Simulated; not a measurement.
Start from `C1=CN1` and change one atom or group to get `[GeH3][N]1C=C1`.

PBE0-D4/def2-TZVP geometries, multiplicity 1.

Scalar relativity is left out up to krypton.

```tsv
property	`C1=CN1`
HOMO energy (PBE/def2-TZVPP) / eV	-4.77
size of the dipole moment (PBE/def2-TZVPP) / D	1.87
HOMO energy (ωB97M-V/def2-TZVPP) / eV	-8.42
HOMO–LUMO gap (B3LYP/def2-TZVPP) / eV	5.39
HOMO–LUMO gap (ωB97M-V/def2-TZVPP) / eV	10.39
LUMO energy (PBE0/def2-TZVPP) / eV	-0.20
```

**Question.** What does the change do to each property? (An estimate is asked.)

**Answer.** The calculation gave: 
```
                                      property  `[GeH3][N]1C=C1`  shift
             HOMO energy (PBE/def2-TZVPP) / eV             -4.43   0.34
size of the dipole moment (PBE/def2-TZVPP) / D              1.64  -0.23
         HOMO energy (ωB97M-V/def2-TZVPP) / eV             -7.83   0.59
         HOMO–LUMO gap (B3LYP/def2-TZVPP) / eV              4.64  -0.75
       HOMO–LUMO gap (ωB97M-V/def2-TZVPP) / eV              9.46  -0.93
            LUMO energy (PBE0/def2-TZVPP) / eV             -0.49  -0.29
```

With PBE0 the HOMO rises by 0.49 eV and the LUMO falls by 0.29 eV, so the gap narrows by about 0.78 eV. PBE moves the HOMO by 0.34 eV and ωB97M-V by 0.59 eV. The zero-point energy changes by 31.5 kJ/mol with +9 modes. Dipoles are sizes alone; their direction can turn.

B3LYP here is the variant with VWN-RPA as its local correlation; programs differ in this.

Positive LUMOs are unbound, so they and the gaps depend on the basis.

Wall-clock times of runs on species here (6 to 9 atoms): PBE0-D4/def2-TZVPP single point (2 runs), 0.85 to 3.1 s each; B97M-V/def2-TZVPP single point (2 runs), 3.1 to 9.5 s each; wB97M-V/def2-TZVPP single point (2 runs), 3.4 to 14 s each; PBE0-D4/def2-TZVP relaxation (2 runs), 6 to 22 s each; PBE0-D4/def2-TZVP vibrational analysis (2 runs), 23 s to 2.4 min each. They ran on 2 threads of Arm Neoverse V2. The hosts were shared, so the times are rough. The program was a development build.
